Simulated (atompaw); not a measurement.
## argon (Ar): PAW (atompaw) pseudisation with PBEsol, scalar-relativistic reference atom.

atompaw 4.2.0.5 was run on this input:

```
Ar 18
GGA-PBESOL scalarrelativistic loggrid 1500 logderivrange -5 5 251
3 3 0 0 0 0
3 1 5
0 0 0
c
c
v
c
v
2
1.30 1.10 0.95 0.75
y
-2.2
n
y
-0.95
n
y
0.3
n
bloechl sinc
bessel
PWSCFOUT
UPFDX 0.0125d0 UPFXMIN -7.d0 UPFZMESH 18.d0
END
```

Command:

```bash
atompaw < Ar.input > Ar.log
```

The program printed (summary file):

```
[... start of the log left out ...]
 Completed calculations for Ar (SC)

 Exchange-correlation type: GGA, Perdew-Burke-Ernzerhof modified (PBEsol)

 Radial integration grid is logarithmic
 r0 =   4.4816477E-04 h =   8.0669659E-03   n =      1500 rmax =   8.0000000E+01

 Scalar relativistic calculation

 SCatom converged in   1 iterations
   nz     =  18.00
   delta  =       8.873400089642E-18

 Valence Electron Orbital energies:
  n  l      occupancy      energy
   3  0      2.0000000E+00 -2.6898775E+00
   3  1      5.0000000E+00 -1.6220430E+00

 Total energy
   Total                    :    -1055.79102610750260
   Valence                  :      -92.38337950931279

 PAW parameters:
       lmax =            2
         rc =    1.3067416366288604
        irc =          990
   rc_shape =    1.1030368423527386
    rc_vloc =   0.95389493799351788
    rc_core =   0.75482632295312801

iter nodes cp cpmin cpmax 999 1 3.7290413E+00 2.9346301E+00 1.0000000E+02
iter nodes del 999 1 -0.53631389355445747
bsolv iter cp 1000 3.1927274350901693
iter nodes cp cpmin cpmax 1000 1 3.1927274E+00 2.9346301E+00 1.0000000E+02
iter nodes del 1000 1 -1.0312664486013794
terminating projector 1000
```

The run stopped because the iteration for the Blöchl projector did not settle.

The run took about 0.41 s on one core of a shared server CPU.
